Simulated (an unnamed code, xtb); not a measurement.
System: SnCl2, net charge 0, triplet state. This is an excited triplet: at this geometry the singlet lies 2.51 eV lower at RI-MP2/CBS(def2-TZVPPD,def2-QZVPPD)+[CCSD(T)-MP2]/def2-TZVPPD. SMILES: [Cl][Sn][Cl]

Atoms: Sn1, Cl2, Cl3. Bonds: Sn1-Cl2, Sn1-Cl3.

Optimised bond lengths (Å) and angles (degrees) at several levels: GFN1-xTB with xtb; SVWN5/def2-TZVP with the unnamed code; r2SCAN/def2-TZVP with the unnamed code; PBE0/def2-TZVP with the unnamed code; wB97X-V/def2-TZVP with the unnamed code.

```
coordinate   GFN1-xTB  SVWN5/def2-TZVP  r2SCAN/def2-TZVP  PBE0/def2-TZVP  wB97X-V/def2-TZVP
-----------  --------  ---------------  ----------------  --------------  -----------------
Sn1-Cl2         2.465            2.339             2.349           2.344              2.333
Cl2-Sn1-Cl3     112.2            119.4             118.3           119.0              118.3
```
